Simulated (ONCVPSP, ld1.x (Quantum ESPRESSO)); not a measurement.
Pseudopotentials across the periodic table

Generated with ld1.x 7.5 (TM, RRKJ, ultrasoft, PAW), atompaw 4.2 or ONCVPSP 4.0.1. The cutoff is in Ry: for ld1.x and atompaw files where the sum of valence levels is converged to 10 mRy in a Bessel basis, for ONCV files where the hardest occupied wave has 1 mHa per electron of residual kinetic energy. The error is the largest all-electron minus pseudo excitation energy over each file’s own test configurations (ionisations up to +4, promotions, holes and added fractions of an electron), all of which were solved. The labels leave out finer settings (local radius, basis sizes, second energies), which also bear on the numbers. Spin-polarised tests are not counted. The rows are a selection from randomly drawn settings: files with unsolved tests, undetermined cutoffs or missed reference levels are left out.

A true bound ghost makes a file unfit for plane-wave use even where its test errors are small: the radial tests pick states by their node count and pass the ghost by.

| element | potential | cutoff (Ry) | largest error (meV) | bound ghosts |
| --- | --- | --- | --- | --- |
| B | TM, LDA (PZ), non-relativistic, rc 1.55/2.80/3.00 (spd), local smoothed, core correction no, reference 2s1 2p2 | 18 | +430 | none |
| P | PAW, LDA (PZ), scalar-relativistic, rc 1.65/1.40/1.50 (spd), local smoothed, core correction yes, reference 3s2 3p0 | 10 | -35 | none |
| V | ultrasoft, PBE, scalar-relativistic, rc 2.55/2.80/1.60 (spd), local smoothed, core correction yes, reference 3d3 4s0 4p0 | 40 | -430 | none |
| Se | ONCV, LDA (Perdew-Wang 92), scalar-relativistic, rc 1.55/0.95/0.95/0.95 (spdf), local f, core correction no, reference 3p6 3d10 4s2 4p4, qcut 4.2/14.4/19.7/10.7, projectors 2/2/2/0 | 276 | -7.1 | none |
| Te | ONCV, LDA (Perdew-Zunger), fully relativistic, rc 1.50/1.15/1.15/1.50 (spdf), local smoothed, core correction no, reference 4s2 4p6 4d10 5s2 5p2, qcut 8.3/14.7/11.5/6.9, projectors 2/2/2/2 | 132 | -558 | none |
| I | TM, PBE, scalar-relativistic, rc 1.40/2.15/1.65 (spd), local p, core correction yes, reference 5s2 5p4.5 | 70 | -85 | d |
| Sm | ONCV, PBE, scalar-relativistic, rc 2.35/2.05/3.00 (spd), local smoothed, core correction yes, reference 5s2 5p6 5d1 6s2, qcut 4.8/8/5.2, projectors 2/2/2 | 35 | -115 | none |
| Hg | ONCV, LDA (Perdew-Wang 92), scalar-relativistic, rc 1.55/1.10/1.25 (spd), local smoothed, core correction yes, reference 5s2 5p6 5d10 6s2, qcut 9.8/7.2/8, projectors 2/2/2 | 379 | -22 | s |

Fill in the row for Li: TM, LDA (PZ), scalar-relativistic, rc 2.10/4.20/4.45 (spd), local smoothed, core correction yes, reference 2s0.5 2p0.5.

cutoff 6 Ry, largest error +2.4 meV, bound ghosts: none.

Fill in the row for Np: ONCV, PBE, scalar-relativistic, rc 2.75/2.45/3.95/1.25 (spdf), local smoothed, core correction no, reference 5f4 6s2 6p6 6d1 7s1, qcut 3.8/5.1/3.9/9, projectors 2/1/2/2.

cutoff 273 Ry, largest error -7.8 meV, bound ghosts: s, p.

Time and hardware: 10 timed runs behind this needed 1.4 to 14 s of wall time each (median 3.6 s), on one thread (processor not recorded).
